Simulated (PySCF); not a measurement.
This PySCF input asks for the NMR shieldings of `O=[C]([GeH2][CH2][GeH3])C(F)(F)F`, C3H7F3Ge2O; the geometry comes from GFN2-xTB.

```python
import basis_set_exchange as bse
import numpy as np
from pyscf import gto, dft
from pyscf.prop import nmr

atoms = """
O    -0.992371    0.194991    1.732147
C    -1.299528    0.000921    0.591792
Ge   -0.175360   -0.740317   -0.866044
C     1.634111   -0.922327   -0.123220
Ge    2.334892    0.794365    0.553464
C    -2.681916    0.359515    0.038065
F    -3.640743    0.618150    0.916384
F    -3.098039   -0.655386   -0.747952
F    -2.551288    1.425777   -0.769416
H    -0.299346    0.215331   -2.015926
H    -0.790893   -2.048969   -1.282985
H     1.604752   -1.646130    0.692107
H     2.309102   -1.317457   -0.882260
H     3.745857    0.592721    1.013799
H     2.356465    1.805872   -0.547405
H     1.536706    1.331888    1.686039
"""
names = dict.fromkeys(["O", "C", "Ge", "F", "H"], "pcSseg-1")
basis = {el: gto.basis.parse(bse.get_basis(n, elements=[el], fmt="nwchem")) for el, n in names.items()}
mol = gto.M(atom=atoms, basis=basis, charge=0, verbose=0)
mf = dft.RKS(mol, xc="PBE0")
mf.grids.level = 2
mf.grids.alignment = dft.numint.BLKSIZE   # the property module wants whole blocks of grid points
mf.conv_tol = 1e-9
mf.kernel()

calc = nmr.RKS(mf)   # GIAO
C = mf.mo_coeff
Co = C[:, mf.mo_occ > 0]
resp = mf.gen_response(singlet=True, hermi=2)
def vind(x):   # induced exchange potential for any number of trial vectors
    d = np.einsum("pi,xij,qj->xpq", C, 2 * x.reshape(-1, C.shape[1], Co.shape[1]), Co, optimize=True)
    return np.einsum("xpq,pi,qj->xij", resp(d - d.transpose(0, 2, 1)), C, Co, optimize=True).ravel()
mo1, _ = nmr.rhf.solve_mo1(calc, with_cphf=vind)
sigma = calc.kernel(mo1)
for i, s in enumerate(sigma):   # ppm
    print("%2d %-2s %9.2f" % (i, mol.atom_pure_symbol(i), np.trace(s) / 3))
```

Q: What does it print?

A: 
```
 0 O    -481.16
 1 C     -42.48
 2 Ge   1504.06
 3 C     202.07
 4 Ge   1562.43
 5 C      62.68
 6 F     285.83
 7 F     252.79
 8 F     256.21
 9 H      27.02
10 H      26.80
11 H      31.39
12 H      31.68
13 H      27.91
14 H      28.30
15 H      27.88
```

These numbers come from an equivalent density-fitted implementation of the same equations, which agrees with the script to about 0.01 ppm for H and up to a few tenths of a ppm for heavy atoms, so last digits may differ.

Relativistic effects, spin–orbit coupling among them, are left out; they matter for Ge and for the light atoms bonded to it.

Size and cost of the density-fitted run: 236 basis functions, 110 s wall time on 1 thread of an Arm Neoverse N1, shared host; peak memory 1.1 GiB.
